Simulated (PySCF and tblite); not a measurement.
Values are calculated unless marked as measured or tabulated.
C8H10, numbered as in [CH:1]#[C:2][C@@H:3]1[CH2:4][CH2:5][C@@H:6]2[CH2:7][C@H:8]12.

Conformers came from 60 starts (ETKDG, MMFF94s, GFN2-xTB); geometries are GFN2-xTB. Energies: PBE0-D3(BJ)/def2-SVP (IEF-PCM, dimethylsulfoxide), with GFN2-xTB thermal terms (modes under about 100 cm⁻¹ blended into free rotors). Symmetry numbers and mirror images are counted. Conformers within 3 kcal/mol (GFN2-xTB free energy) were kept, 9 at most. Run with PySCF (density fitting) and tblite.

The 5-ring runs over atoms 3–4–5–6–8.

| conformer | shape | symmetry | E(GFN2) kcal/mol |
| --- | --- | --- | --- |
| 1 | 5-ring envelope (ring torsions 28, -17, 0, 17, -27°) | C1 | 0.00 |
| 2 | 5-ring envelope (ring torsions -28, 18, -1, -16, 28°) | C1 | 1.97 |

Task: Which of these conformers is the most populated at 298.15 K, and with what share?

Result: Conformer 1, about 100 %.

Task: Give the DFT energies and free energies relative to the lowest, and all weights.

Result: 
| conformer | shape | E(DFT) kcal/mol | G(298.15 K) kcal/mol | weight % |
| --- | --- | --- | --- | --- |
| 1 | 5-ring envelope (ring torsions 28, -17, 0, 17, -27°) | 0.00 | 0.00 | 99.9 |
| 2 | 5-ring envelope (ring torsions -28, 18, -1, -16, 28°) | 4.18 | 4.15 | 0.1 |

Task: How does its share change from 150 K to 400 K?

Result: From 100 % to 99 %; the mixing entropy goes from 0.00 to 0.07 cal/(mol K).

Time and hardware: the run behind this (18 atoms in its input) took 1.9 min of wall time on one thread of Intel Xeon 6975P-C. The host was shared with other jobs.
